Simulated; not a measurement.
The numbers below are computed, except where a source is named.
Isoelectronic series with 20 electrons, each ion in its NIST ground configuration. Level of theory: Dirac Kohn-Sham, PBE, spin-unpolarised, spherical densities, finite nucleus; open shells are shared between the two j in proportion to 2j + 1; Fermi nuclear charge, rms radius of each element as measured or else 0.836 A^(1/3) + 0.57 fm (a radial shooting solver on a logarithmic mesh with Libxc functionals). Total energies (hartree) and mean radii <r> (bohr):

ion    configuration  E (hartree)   3d5/2    3d3/2   3p3/2
Hg60+       [Ar] 3d2  -15929.8977  0.1525   0.1484  0.1731
Pb62+       [Ar] 3d2  -16858.0856  0.1481   0.1439  0.1680
Po64+       [Ar] 3d2  -17820.5447  0.1439   0.1396  0.1632
Rn66+       [Ar] 3d2  -18818.3064  0.1399   0.1356  0.1586
Ra68+       [Ar] 3d2  -19853.0368  0.1362   0.1317  0.1543
Th70+       [Ar] 3d2  -20925.7942  0.1326   0.1281  0.1501
U72+        [Ar] 3d2  -22038.1318  0.1292   0.1246  0.1462
Pu74+       [Ar] 3d2  -23191.9065  0.1260   0.1213  0.1424
Cm76+       [Ar] 3d2  -24389.5732  0.1229   0.1181  0.1388
Cf78+       [Ar] 3d2  -25631.8449  0.1200   0.1151  0.1354
Fm80+       [Ar] 3d2  -26921.3953  0.1172   0.1122  0.1321
No82+       [Ar] 3d2  -28261.0805  0.1145   0.1094  0.1289
Rf84+       [Ar] 3d2  -29652.8602  0.1120   0.1067  0.1259
Sg86+       [Ar] 3d2  -31100.8117  0.1095   0.1042  0.1230
Hs88+       [Ar] 3d2  -32608.1541  0.1072   0.1017  0.1202
Ds90+       [Ar] 3d2  -34176.4103  0.1049  0.09937  0.1175

Timing: 16 timed runs behind this took 0.06 s of wall time each, on one thread (processor not recorded).
